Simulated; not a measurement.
Species: the iridium ion Ir3+. Configuration: [Kr] 4d10 4f14 5s2 5p5 5d6 6p1 (not the ground configuration).

Method: Dirac Kohn-Sham, PBE, spin-unpolarised, spherical densities, finite nucleus; open shells are shared between the two j in proportion to 2j + 1; Fermi nuclear charge, rms radius 5.4032 fm; computed with a radial shooting solver on a logarithmic mesh with Libxc functionals.

Energy parts (Ry):
part                       energy
total                 -35699.9542
kinetic                40659.1544
electron-nucleus      -89365.6709
Hartree                13701.4287
exchange-correlation    -694.8665

Orbitals (lengths in bohr, moments of r in powers of bohr; r(90%) holds 90 % of the orbital's charge):
orbital      occ.  eigenvalue (Ry)   <1/r>  r(90%)      <r>  small-component weight
1s1/2           2        -5587.695   92.14  0.0318  0.01744                8.50e-02
2s1/2           2        -979.2647   22.56   0.114  0.07297                1.94e-02
2p1/2           2        -938.4487   22.53   0.100  0.06017                1.95e-02
2p3/2           4        -818.8259   18.59   0.111  0.06848                1.74e-02
3s1/2           2        -231.2963   8.283   0.279   0.1899                6.44e-03
3p1/2           2        -212.9486   8.198   0.271   0.1801                6.39e-03
3p3/2           4        -186.7559   7.175   0.292   0.1954                5.79e-03
3d3/2           4        -156.0254   7.072   0.265   0.1705                5.68e-03
3d5/2           6        -150.3645   6.835   0.271   0.1751                5.52e-03
4s1/2           2        -51.66987   3.494   0.608   0.4232                2.16e-03
4p1/2           2        -43.91626   3.385   0.620   0.4266                2.06e-03
4p3/2           4        -37.72159   3.030   0.668   0.4603                1.84e-03
4d3/2           4        -24.98856   2.823   0.705   0.4717                1.64e-03
4d5/2           6        -23.83812   2.739   0.722   0.4830                1.58e-03
4f5/2           6         -7.63837   2.338   0.857   0.5292                1.20e-03
4f7/2           8         -7.40815   2.306   0.870   0.5367                1.17e-03
5s1/2           2        -10.03965   1.404    1.39   0.9703                5.30e-04
5p1/2     1.66667         -7.57042   1.283    1.51    1.049                4.53e-04
5p3/2     3.33333         -6.53073   1.160    1.65    1.139                3.90e-04
5d3/2         2.4         -3.16084  0.8884    2.19    1.461                2.37e-04
5d5/2         3.6         -3.04275  0.8622    2.25    1.501                2.25e-04
5f5/2           0         -0.84284  0.3263    5.67    3.733                3.15e-05
5f7/2           0         -0.84055  0.3244    5.69    3.751                3.13e-05
6s1/2           0         -2.51096  0.5557    3.30    2.319                1.06e-04
6p1/2    0.333333         -1.92767  0.4793    3.82    2.668                8.10e-05
6p3/2    0.666667         -1.77490  0.4434    4.09    2.865                7.16e-05
6d3/2           0         -1.07095  0.3238    5.64    3.945                4.27e-05
6d5/2           0         -1.05355  0.3190    5.73    4.009                4.19e-05
7p1/2           0         -0.87422  0.2478    7.40    5.283                2.99e-05

The highest occupied level is 6p3/2 at -24.149 eV. The configuration is held as typed, so some empty levels lie below it. Summed over all electrons, <r^2> = 43.06 bohr^2, which gives a Langevin (diamagnetic) susceptibility term of -34.1 x 10^-6 cm^3/mol. The density falls to 0.001 e/bohr^3 at r = 3.92 bohr.

Run on one thread of a shared host, so times are rough (Arm Neoverse V2): 0.2 s of CPU time, 0.2 s wall, 15 iterations on 2297 mesh points.
